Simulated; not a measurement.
triplet methylene (CH2), triplet, geometry from GFN2-xTB.

Input for the program:
Input:
```yaml
crystal:
  periodic: [false, false, false]
  atoms:
    - {symbol: C, position_ang: [0.00386916, 0.00066529, 0.10150064]}
    - {symbol: H, position_ang: [0.00046091, 0.97908788, -0.31139250]}
    - {symbol: H, position_ang: [-0.02367585, -0.98307960, -0.29761136]}
basis:
  gaussian:
    orbitals: 6-31G*
hamiltonian:
  xc: pbe0
magnetization: {spin_polarized: true, initial_magnetization: 2}
accuracy: high
```

**Question.** What does this run give for the <S^2>, number of basis functions, total energy?

**Answer.** 
```json
{
 "<S^2>": "2.007",
 "number_of_basis_functions": "19",
 "total_energy": "-39.0974 Eh"
}
```
